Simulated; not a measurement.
The structure below was handed to an optimiser as a first guess. [ZnBr2]+, multiplicity 4.

```xyz
3

Zn    -0.0168     0.0250     0.0137
Br    -0.1932     1.7575    -1.4366
Br     0.2100    -1.7825     1.4228
```
Charge +1, spin multiplicity 4.

Where does a relaxation with PBE0/def2-TZVP, unrestricted take it?

After 21 energy evaluations the energy has fallen by 183.9 kJ/mol and it rearranges. Against the intended bonding: No longer counted as bonds: Zn1–Br3 (2.30 → 4.06 Å). Newly counted as bonds: Br2–Br3 (4.57 → 2.72 Å). The end point (Cs): minimum.

Final distances Zn1–Br2 2.540 Å.

At this level the state lies 235.5 kJ/mol above the end found at multiplicity 2. At the end point <S²> = 3.76. Bonds are judged by distance (1.2 times the sum of covalent radii, 1.32 for bridging hydrogen, 1.5 where pieces are held stiffly; atoms across a flat four-ring of two O, N, S or halogen bridges, and doubly bridged s-block atoms, are not joined).
